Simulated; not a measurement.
An input meant for Sn3F6⁺, that is cyclo-(SnF2)3 with one electron fewer (charge 1, doublet).

```yaml
crystal:
  periodic: [false, false, false]
  atoms:
    - {symbol: Sn, position_ang: [-0.508703, -0.565110, -1.862773]}
    - {symbol: F, position_ang: [1.038803, 0.937584, -1.411468]}
    - {symbol: Xx, position_ang: [-1.338097, 1.204135, -0.843944]}
    - {symbol: Sn, position_ang: [0.315758, 1.944168, 0.410545]}
    - {symbol: F, position_ang: [1.583330, 0.305958, 1.162962]}
    - {symbol: F, position_ang: [-0.793759, 0.571680, 1.730096]}
    - {symbol: Sn, position_ang: [0.192943, -1.379050, 1.452234]}
    - {symbol: F, position_ang: [-1.433593, -1.376790, -0.034848]}
    - {symbol: F, position_ang: [0.943297, -1.642586, -0.602805]}
basis:
  gaussian: {orbitals: def2-mTZVP}
total_charge: 1
magnetization: {spin_polarized: true, initial_magnetization: 1}
hamiltonian: {xc: {name: r2SCAN}}
output: {forces: true}
```

```sh
$ dft run in.yaml --threads 4 --pin off --events-out ev --progress --plain --max-ram 4787MiB
```

Output, abridged:

```
Error: YAML parse error: error: line 6 column 16: `Xx` is not an element symbol (H … Og, case-exact)
 --> <input>:6:16
4 |     - {symbol: Sn, position_ang: [-0.508703, -0.565110, -1.862773]}
5 |     - {symbol: F, position_ang: [1.038803, 0.937584, -1.411468]}
6 |     - {symbol: Xx, position_ang: [-1.338097, 1.204135, -0.843944]}
7 |     - {symbol: Sn, position_ang: [0.315758, 1.944168, 0.410545]}
8 |     - {symbol: F, position_ang: [1.583330, 0.305958, 1.162962]}
```

In this input an element symbol is wrong. The program refused the input.

The run behind this (9 atoms in its input) lasted 0.05 s of wall time on 4 threads of Arm Neoverse V1. The host was shared, and the program was a development build.
